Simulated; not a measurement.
`C=CBBr`. Charge 0, multiplicity 1.

```tsv
atom	x (Å)	y (Å)	z (Å)
C1	-0.381	1.254	-0.149
C2	0.182	0.089	-0.491
B3	0.169	-1.079	0.494
Br4	0.963	-2.755	0.035
H5	-0.398	2.113	-0.813
H6	-0.848	1.383	0.823
H7	0.640	-0.004	-1.473
H8	-0.327	-1.001	1.575
```

(1) What are the harmonic wavenumbers in cm⁻¹ at PBE0-D4/def2-TZVP (finite differences of forces, unscaled)? (An estimate is asked.)

(2) Is this a minimum?

(3) Give the ideal-gas thermochemistry at 298.15 K and 1 bar (rigid rotor, harmonic oscillator; point group Cs, symmetry number 1).

(4) Rotational constants (cm⁻¹)?

## Answers

(1) The program gave: 99, 207, 328, 548, 711, 813, 940, 1034, 1053, 1095, 1116, 1317, 1448, 1663, 2657, 3139, 3162, 3228.

(2) Yes, all 18 modes are real.

(3) Zero-point energy 146.9 kJ/mol; H(298) − E = 162.6 kJ/mol; entropy 309.6 J/(mol·K), of which translation 168.4, rotation 106.5, vibration 34.7; G(298) − E = 70.3 kJ/mol. Modes under 100 cm⁻¹ are hindered rotations or soft bends, so the harmonic entropy is rough.

(4) 1.323, 0.0577, 0.05529.

Wall times of runs on this molecule (8 atoms): PBE0-D4/def2-TZVP relaxation, 19 s; PBE0-D4/def2-TZVP vibrational analysis, 2.4 min. They ran on 2 threads of Intel Xeon Platinum 8259CL. The hosts were shared, and the program was a development build.
